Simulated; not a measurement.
PBE against CCSD(T) for [InH3(OH)]−, multiplicity 1. Each level is taken at its own relaxed geometries (where no basis is named, def2-TZVPD with def2 ECPs; correlated levels with the program's default frozen cores; DFT functionals carry a dispersion term only where D3 is named).

The structure compared is the lowest at CCSD(T) among those that both levels reach and that pass the checks made (modes over 15 cm⁻¹, clear bonding, no singlet with degenerate open orbitals and, where defined, T1 under 0.022 for singlets or 0.03 for open shells and <S²> within 0.1 of the pure value). Its geometry at CCSD(T):

```xyz
6

In     0.1434     0.4179     0.2823
H      0.0987     0.3154     2.0505
H      1.7910     0.3087    -0.3934
H     -0.7279     1.8398    -0.3399
O     -0.8651    -1.2919    -0.3927
H     -0.4401    -1.5898    -1.2068
```
Charge -1, spin multiplicity 1.

```tsv
quantity	PBE	r2SCAN	MP2	CCSD(T)
mean In–H bond (Å)	[?]	1.778	1.762	1.779
mean O–H bond (Å)	[?]	0.963	0.966	0.965
mean O–In bond (Å)	[?]	2.105	2.096	2.097
highest mode (cm⁻¹)	[?]	3821	3830	3803
harmonic zero-point energy (kcal/mol)	[?]	17.87	18.48	18.11
```

### Question
Estimate the withheld PBE values from the levels shown.

### Answer

- mean In–H bond (Å), PBE: 1.793
- mean O–H bond (Å), PBE: 0.971
- mean O–In bond (Å), PBE: 2.133
- highest mode (cm⁻¹), PBE: 3724
- harmonic zero-point energy (kcal/mol), PBE: 17.31

PBE − CCSD(T): mean In–H bond (Å) +0.014; mean O–H bond (Å) +0.006; mean O–In bond (Å) +0.036; highest mode (cm⁻¹) -79; harmonic zero-point energy (kcal/mol) -0.80.

The ab initio and DFT runs are restricted. CCSD(T) started from a stationary point reached with frozen-core MP2/def2-TZVPD with def2 ECPs. Only some starts were tried; other isomers or loose complexes may lie lower. Modes are matched by rank, not by symmetry. 

CCSD(T) is a level with limits of its own, so these are differences from it and not errors. Differences are taken before rounding.
CCSD(T): Frozen orbitals beyond the core potentials: 5.
Bonds are judged by distance (1.2 times the sum of covalent radii, 1.32 for bridging hydrogen, 1.5 where pieces are held stiffly; atoms across a flat four-ring of two O, N, S or halogen bridges, and doubly bridged s-block atoms, are not joined).
